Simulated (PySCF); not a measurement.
## Electron correlation in At (astatine, neutral)

[Xe] 4f14 5d10 6s1 6p6, 2S determinant (an excited configuration). Computed with PySCF 2.14 in def2-QZVPPD with the def2 core potential (60 electrons) (8s7p5d4f1g, 91 functions), with scalar relativity through the core potential. Frozen: nothing; 25 electrons correlated.

MP2 pair energies summed by pair of shells (mhartree):

| pair | energy | share (%) |
| --- | --- | --- |
| 5d-5d | -284.13 | 35.8 |
| 5d-6p | -165.59 | 20.9 |
| 6p-6p | -157.52 | 19.9 |
| 5p-5d | -66.05 | 8.3 |
| 5p-5p | -28.56 | 3.6 |
| 5d-6s | -24.34 | 3.1 |
| 6s-6p | -20.05 | 2.5 |
| 5s-5d | -15.25 | 1.9 |
| 5p-6p | -14.05 | 1.8 |
| 5s-5p | -8.94 | 1.1 |
| 5p-6s | -3.77 | 0.5 |
| 5s-5s | -2.66 | 0.3 |
| 5s-6p | -1.22 | 0.2 |
| 5s-6s | -0.53 | 0.1 |

Total MP2 correlation energy: -792.65 mhartree.

Same-spin part -264.10 and opposite-spin part -528.55 mhartree; SCS-MP2 scales them by 1/3 and 6/5 to -722.30 mhartree.

The basis has no tight functions for the innermost shells, so their pair energies are far from complete.

This basis was not built for core-valence correlation, so the inner-shell part is incomplete.
